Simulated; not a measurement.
All-electron atom: neutral dubnium in [Rn] 5f14 6d2 7s2 7p1 (not the ground configuration).

All-electron calculation, scalar-relativistic Kohn-Sham, r2SCAN, spin-unpolarised, spherical densities, finite nucleus; meta-GGA in the generalised Kohn-Sham scheme; Fermi nuclear charge, rms radius 5.96 fm (estimated from 0.836 A^(1/3) + 0.57 fm). Program: a radial shooting solver on a logarithmic mesh with Libxc functionals.

Energy parts (eV):
| part | energy |
|---|---|
| total | -1073571.26 |
| kinetic | 1351366.43 |
| electron-nucleus | -2798750.33 |
| Hartree | 390222.78 |
| exchange-correlation | -16410.14 |

Orbitals (lengths in bohr, moments of r in powers of bohr; <r^-3> diverges for s and p1/2; r(90%) holds 90 % of the orbital's charge):
orbital	occ.	eigenvalue (eV)	<r^-3>	<1/r>	r(90%)	<r>
1s	2	-161798.4	-	159.7	0.0208	0.01105
2s	2	-31976.90	-	37.75	0.0730	0.04633
2p	6	-25059.04	85420	28.73	0.0743	0.04520
3s	2	-8425.407	-	13.68	0.177	0.1202
3p	6	-6554.777	21900	11.21	0.192	0.1278
3d	10	-5254.606	2101	10.19	0.181	0.1173
4s	2	-2322.111	-	5.989	0.367	0.2571
4p	6	-1713.508	6172	5.047	0.408	0.2832
4d	10	-1215.584	553.7	4.535	0.431	0.2925
4f	14	-729.4495	128.7	4.185	0.428	0.2806
5s	2	-560.0370	-	2.786	0.728	0.5173
5p	6	-363.2740	1638	2.337	0.837	0.5904
5d	10	-188.0416	126.5	1.979	0.977	0.6751
5f	14	-27.2720	18.10	1.468	1.39	0.8961
6s	2	-88.6906	-	1.206	1.58	1.113
6p	6	-41.0343	267.8	0.9233	2.03	1.406
6d	2	-5.0605	8.515	0.5484	3.75	2.372
7s	2	-8.1915	-	0.4139	4.46	3.044
7p	1	-2.0683	18.09	0.2694	7.03	4.640

The highest occupied level is 7p at -2.068 eV. Summed over all electrons, <r^2> = 100.2 bohr^2, which gives a Langevin (diamagnetic) susceptibility term of -79.4 x 10^-6 cm^3/mol. The electron density at the nucleus is 2.136e+07 e/bohr^3 (large components only).

Timing: the calculation behind this took 0.18 s (wall time) on one thread (processor not recorded).
